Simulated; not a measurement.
Mo(CNH)(CO)5 (C₆HMoNO₅). The state is a singlet with charge 0. Geometry PBE-D4/def2-SVP, basis def2-TZVP.

| run | HOMO (eV) | LUMO (eV) |
| --- | --- | --- |
| A | -5.94 | -2.52 |
| B | -6.41 | -2.02 |
| C | -6.78 | -1.64 |
| D | -5.76 | -2.40 |
| E | -6.93 | -1.60 |
| F | -6.10 | -2.42 |

In the def2 sets Mo takes a core potential; there is no spin–orbit coupling. HSE06 is defined as in plane-wave codes, on full-range PBE exchange. Single mean-field runs in def2-TZVP are fitted with def2-universal-jkfit.

Problem. The runs used BLYP, HSE06, PBE, PBE0, r2SCAN, r2SCAN0. Estimate which is which.

Solution. A PBE (0 % exact exchange); B HSE06 (range-separated); C PBE0 (25 % exact exchange); D BLYP (0 % exact exchange); E r2SCAN0 (25 % exact exchange); F r2SCAN (0 % exact exchange). Exact exchange lowers occupied and raises empty levels; among semilocal functionals meta-GGAs tend to open the gap a little, and such runs are hard to tell apart. The gap grows from 3.36 eV (BLYP) to 5.33 eV (r2SCAN0).

Cost: 6 timed runs behind this (inputs of 14 atoms) needed 5.5 to 9 s of wall time each (median 8 s), on one NVIDIA H100 GPU, with 2 threads of AMD EPYC 7R13. Among them: PBE-D4/def2-TZVP single point, 9 s. The hosts and some GPUs were shared, so the times are rough. The program was a development build.
